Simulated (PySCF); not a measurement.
Mean harmonic wavenumber (cm⁻¹) of eight halogen compounds: PBE-D3(BJ) beside PBE0-D3(BJ), computed with PySCF for isolated molecules in the bases named; differences from unrounded values. The eight are the first of their class met in an unordered collection, after screening for sound electronic states; none was chosen by its value. Each level has its own optimised geometry.

```tsv
molecule	basis	PBE0-D3(BJ)	PBE-D3(BJ)	difference
2-fluorocyclopent-2-en-1-one (C5H5FO), SMILES C1(CCC=C1F)=O	def2-SVP	1327	1278	-50
(3Z)-4-fluoropenta-1,3-diene (C5H7F), SMILES C=C/C=C(/C)F	def2-SVP	1413	1365	-48
2-bromobuta-1,3-diene (C₄H₅Br), SMILES C=CC(=C)Br	def2-SVP	1386	1338	-48
1,1-difluoro-2-methylprop-1-ene (C4H6F2), SMILES CC(C)=C(F)F	def2-SVP	1365	1318	-48
C2BrCl2F, SMILES F/C(Cl)=C(/Cl)Br	def2-SVP	617	583	-33
C5H7F, SMILES C=CCC(=C)F	def2-SVP	1412	1363	-48
C3H3F3, SMILES FC(F)C(F)=C	def2-SVP	1221	1170	-51
3-fluoropenta-1,2,4-triene (C5H5F), SMILES C=C=C(F)C=C	def2-SVP	1337	1288	-49
```

PBE-D3(BJ) lies below PBE0-D3(BJ) in 8 and above it in 0 of the eight; the mean signed difference is -47 and the largest -51 cm⁻¹.
